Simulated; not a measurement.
Reactions of `CN[SiH2]NC`.

Calculated with an electronic-structure code (gas phase, PBE0-D4/def2-TZVP geometries, no zero-point term in ΔE). CCSD(T)/CBS adds triple-zeta CCSD(T) − MP2 to the extrapolated MP2 energy (def2 sets, frozen cores). This one scheme is used for every species. Elements past krypton have def2 core potentials. For Ge, Sn outer-core shells are correlated without core-valence functions, which leaves a few kJ/mol of doubt a bond. Scalar relativity is left out up to krypton. One conformer a species, not always the lowest.

(1) Order these by ΔE at CCSD(T)/CBS, lowest first. (Best estimate.)
A. `CN[SiH2]NC` + `CB(C)F` → `CN[SiH2]F` + `CNB(C)C`
B. `CN[SiH2]NC` + CH₃OH → `CN[SiH2]OC` + CH₃NH₂
C. `CN[SiH2]NC` + `B[SiH2]O` → `B[SiH2]OC` + `CN[SiH2]N`
D. `CN[SiH2]NC` → `CN(C)N[SiH3]`
E. `CN[SiH2]NC` + `NC[SiH](O)O` → `CN[SiH2]CN` + `CN[SiH](O)O`
F. `CN[SiH2]NC` + `C#[C][AlH2]` → `CN[SiH2][AlH2]` + `C#CNC`
G. `CN[SiH2]NC` + `[AlH2][GeH3]` → `CN[SiH2][AlH2]` + `C[NH][GeH3]`
H. `CN[SiH2]NC` + `[OH][SnH3]` → `CN[SiH2]O` + `C[NH][SnH3]`

Largest T1 diagnostic: 0.014, for `[OH][SnH3]`.

Results:

(1) A (-80.1 kJ/mol), B (-46.2 kJ/mol), H (-17.9 kJ/mol), E (-3.7 kJ/mol), C (+12.4 kJ/mol), G (+107.2 kJ/mol), F (+191.8 kJ/mol), D (+209.2 kJ/mol).

Wall-clock times of runs on species here: PBE0-D4/def2-TZVP vibrational analysis (16 runs), 21 s to 3.6 min each. They ran on 2 to 4 threads of various AMD EPYC and Arm Neoverse processors (where recorded). Some shared hosts; development build.
